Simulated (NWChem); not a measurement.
```json
[
 {"": "A", "SMILES": "O[SiH](O)I", "formula": "SiH3O2I", "geometry optimised at": "PBE0/def2-SVP"},
 {"": "B", "SMILES": "Cl[SiH](I)I", "formula": "SiHI2Cl", "geometry optimised at": "PBE-D3(BJ)/def2-SVP"},
 {"": "C", "SMILES": "[Cl][Ga]", "formula": "GaCl, singlet", "geometry optimised at": "B3LYP/6-31G* (spherical d)"},
 {"": "D", "SMILES": "O=C=[N][AlH][Cl]", "formula": "CHAlClNO", "geometry optimised at": "PBE0/def2-SVP"}
]
```

### Question
Rank by dipole moment, lowest first, as NWChem gives it at TPSS/def2-SVPD; def2 core potentials past Kr. Flexible species stand in one conformer each, which need not be the lowest.

### Answer
B (0.72 D), D (1.54 D), A (1.81 D), C (2.64 D)
